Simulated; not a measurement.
Consider the formal exchange of groups at the In–C bond: `[CH3][InH][CH2]Br` + `F/C=C/Br` → `[CH3][InH]/[CH]=C\F` + `BrCBr`.

Calculated with an electronic-structure code (gas phase, PBE0-D4/def2-TZVP geometries, no zero-point term in ΔE). CCSD(T)/CBS is the MP2 limit (def2-TZVPP, def2-QZVPP) plus CCSD(T) − MP2 in def2-TZVPP, frozen cores. Double bonds are as drawn, so ΔE can hold a change between cis and trans. Functionals use def2-TZVPP. def2 core potentials past Kr. For Br, In outer-core shells are correlated without core-valence functions, which leaves a few kJ/mol of doubt a bond. Scalar relativity is left out up to krypton. One conformer a species, not always the lowest. Close contacts that the SMILES don't draw, and that count in the energies: Br···In 3.07 Å in `[CH3][InH][CH2]Br`.

| level | ΔE (kJ/mol) |
| --- | --- |
| r2SCAN-D4 | -10.1 |
| r2SCAN | -10.1 |

What does CCSD(T)/CBS give? (An estimate is asked.)

Computed: -8.7 kJ/mol. The listed levels differ from it by -1.4, -1.4 kJ/mol.

Largest T1 diagnostic among the species: 0.013.

CCSD(T)/CBS has its own doubt, a few kJ/mol and more with outer-core shells, so smaller differences from it don't rank the levels.

Wall-clock times of runs on species here (5 to 11 atoms): PBE0-D4/def2-TZVPP single point (4 runs), 1.6 to 4.2 s each; CCSD(T)/def2-TZVPP single point (4 runs), 11 s to 5.1 min each. They ran on 2 to 4 threads of Arm Neoverse V1 or Arm Neoverse V2. The hosts were shared with other jobs. The program was a development build.
